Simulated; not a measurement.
The numbers below are computed, except where a source is named.
All-electron atom: La II in [Xe] 5d2.

Code: a radial shooting solver on a logarithmic mesh with Libxc functionals. Model: Dirac Kohn-Sham, BP86, spin-unpolarised, spherical densities, finite nucleus; open shells fill j = l - 1/2 first; Fermi nuclear charge, rms radius 4.855 fm.

Energy parts (Ry):
part                       energy
total                 -16996.5423
kinetic                18187.4332
electron-nucleus      -41331.4249
Hartree                 6557.8844
exchange-correlation    -410.4350

Orbitals (lengths in bohr, moments of r in powers of bohr; <r^-3> diverges for s and p1/2; r(90%) holds 90 % of the orbital's charge):
orbital,occ.,eigenvalue (Ry),r(90%),<1/r>,<r>,<r^-3>
1s1/2,2,-2846.282,0.0452,62.02,0.02507,-
2s1/2,2,-453.1411,0.166,14.59,0.1070,-
2p1/2,2,-427.4079,0.148,14.57,0.08990,-
2p3/2,4,-397.0309,0.156,13.25,0.09600,6684
3s1/2,2,-97.14003,0.419,5.254,0.2848,-
3p1/2,2,-86.28345,0.413,5.166,0.2747,-
3p3/2,4,-80.36398,0.430,4.837,0.2867,1336
3d3/2,4,-61.33406,0.404,4.700,0.2577,218.0
3d5/2,6,-60.06786,0.409,4.616,0.2615,199.0
4s1/2,2,-19.83164,0.940,2.171,0.6542,-
4p1/2,2,-15.83655,0.982,2.068,0.6746,-
4p3/2,4,-14.57661,1.02,1.961,0.7016,285.4
4d3/2,4,-8.02573,1.15,1.741,0.7621,38.40
4d5/2,6,-7.80707,1.16,1.715,0.7718,34.74
4f5/2,0,-0.60962,2.07,1.140,1.186,3.673
4f7/2,0,-0.58955,2.10,1.129,1.200,3.571
5s1/2,2,-3.13788,2.25,0.8508,1.563,-
5p1/2,2,-2.06104,2.57,0.7479,1.761,-
5p3/2,4,-1.87927,2.69,0.7093,1.843,40.77
5d3/2,2,-0.53986,4.47,0.4539,2.864,2.525
5d5/2,0,-0.52582,4.55,0.4454,2.915,2.246
6s1/2,0,-0.55529,5.97,0.3056,4.135,-
6p1/2,0,-0.36111,7.43,0.2466,5.097,-
6p3/2,0,-0.34225,7.74,0.2366,5.308,4.281

The highest occupied level is 5d3/2 at -7.345 eV. The configuration is held as typed, so some empty levels lie below it. Summed over all electrons, <r^2> = 59.99 bohr^2, which gives a Langevin (diamagnetic) susceptibility term of -47.5 x 10^-6 cm^3/mol. For comparison, the ionisation energy in NIST's Atomic Spectra Database is 11.185 eV (measured). In exact Kohn-Sham theory the highest level is minus the ionisation energy, but local and semilocal functionals leave it too shallow, through self-interaction and a potential that decays too fast; potentials with the right tail come closer.

Run on one thread of a shared host, so times are rough (Arm Neoverse N1): 0.21 s of CPU time, 0.21 s wall, 14 iterations on 2360 mesh points.

Beside tabulated values, note that spin-unpolarised runs miss the spin-polarisation part of the exchange energy of open shells.
